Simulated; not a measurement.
Reactions of CH3BClFOSi (`FB1OC1[SiH2]Cl`).

Calculated with an electronic-structure code (gas phase, PBE0-D4/def2-TZVP geometries, no zero-point term in ΔE). CCSD(T)/CBS is the MP2 limit (def2-TZVPP, def2-QZVPP) plus CCSD(T) − MP2 in def2-TZVPP, frozen cores. This one scheme is used for every species, atoms too. DFT in def2-TZVPP. Open shells (•) are unrestricted, without spin–orbit coupling. Spin–orbit coupling would lower the free atoms: a little for B, C, Cl, F, O, Si. Bonds to Ge are less sure, by a few kJ/mol each and by 10 to 20 or more in all where they break to atoms, as the def2 sets lack core-valence functions. Scalar relativity is left out up to krypton. One conformer a species, not always the lowest.

```csv
reaction,r2SCAN-D4 (kJ/mol),CCSD(T)/CBS(def2) (kJ/mol)
`FB1OC1[SiH2]Cl` + CH₃OH → `COC1OB1F` + `[SiH3]Cl`,30,37
`FB1OC1[SiH2]Cl` + `[F][GeH3]` → `[F][GeH2][SiH2]Cl` + `FB1CO1`,-8,-6
`FB1OC1[SiH2]Cl` + `CC(=N)O` → `N=C(O)C[SiH2]Cl` + `FB1CO1`,1,-1
`FB1OC1[SiH2]Cl` → `FB1OC[SiH]1Cl`,-53,-57
`FB1OC1[SiH2]Cl` → B• + C• + Cl• + F• + 3 H• + O• + Si•,3578,3537
`FB1OC1[SiH2]Cl` + `S[SiH](Cl)Cl` → `Cl[SiH2]S[SiH](Cl)Cl` + `FB1CO1`,-65,-66
`FB1OC1[SiH2]Cl` → `F[Si@H](Cl)[C@H]1BO1`,-25,-31
`FB1OC1[SiH2]Cl` + H₂ → `FB1CO1` + `[SiH3]Cl`,-14,-18
`FB1OC1[SiH2]Cl` → `FB1CO1` + `[SiH]Cl`,211,196
`FB1OC1[SiH2]Cl` + `[SH][GeH3]` → `Cl[SiH2][S][GeH3]` + `FB1CO1`,-65,-67
```

Largest T1 diagnostic: 0.014, for `COC1OB1F`.

Wall-clock times of runs on species here (2 to 12 atoms): PBE0-D4/def2-TZVPP single point (17 runs), 0.05 to 8.5 s each on 2 to 4 threads, plus one NVIDIA H100 GPU for 2 of the runs; PBE0-D4/def2-TZVP vibrational analysis (11 runs), 0.15 s to 1.9 min each on 2 to 4 threads. They ran on various AMD EPYC, Arm Neoverse and Intel Xeon processors (where recorded). Some hosts and some GPUs were shared, and the program was a development build.
